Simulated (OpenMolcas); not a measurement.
## Rn3+: effect of the active space

* Program: OpenMolcas 26.06
* Method: SS-CASPT2 or its RAS form, IPEA 0.25 Eh, imaginary shift 0.1 Eh
* Basis: ANO-RCC-VTZP
* Scalar Hamiltonian: DKH2, point nucleus
* Spin-orbit coupling: state interaction with AMFI integrals over the reference wave functions, term energies averaged over their components

A. 3 electrons in 3 orbitals (6p); 2S+1 = 4 odd, 1 root; 2S+1 = 2 odd, 8 roots; closed shells correlated: 5d 6s; CASPT2 step of the order of 2.5 core-seconds
B. 5 electrons in 9 orbitals (RAS2 6s 6p; RAS3 6d, at most 2 electrons); 2S+1 = 4 odd, 1 root; 2S+1 = 2 odd, 11 roots; 2S+1 = 4 even, 3 roots; 2S+1 = 2 even, 8 roots; closed shells correlated: 5d; CASPT2 step about 23 core-seconds

Energies in cm⁻¹ above 6s² 6p³ ²D°_3/2.

```tsv
Level	A	B
6s² 6p³ ²D°_3/2 [54 %]	0.0	0.0
6s² 6p³ ²D°_5/2	7020	6830
6s² 6p³ ²P°_1/2	17760	17840
6s² 6p³ ²P°_3/2 [61 %]	43350	42700
```

A puts 6s² 6p³ ⁴S°_3/2 [47 %] lowest. B puts 6s² 6p³ ⁴S°_3/2 [47 %] lowest.

Between A and B the level of the table that moves most is 6s² 6p³ ²P°_3/2 [61 %], by 650 cm-1 (lowest in B, highest in A). Moves below CASPT2's spread within the term are not significant.

CASPT2 breaks the degeneracy within a term, and the mean is taken; among the terms shown or strongly mixed into the levels shown the widest spread is 190 cm-1 (6s² 6p³ ²D°, A). Spin-orbit splittings of 6p shells tend to come out small when the coupling is added on scalar orbitals. With the s shell closed, the reference lacks s² → p² mixing (holds for A). The run also gave levels led by 6s 6p³ 6d, 6s² 6p² 6d, which use shells meant for correlation; these and all levels above them are left out (holds for B). Levels of configurations outside the active space are missing. Levels that lie high or do not pair safely by name in every column are left out.

A share in square brackets marks a mixed level and gives the weight of the term that names it, the lowest over the columns. ° marks odd parity.
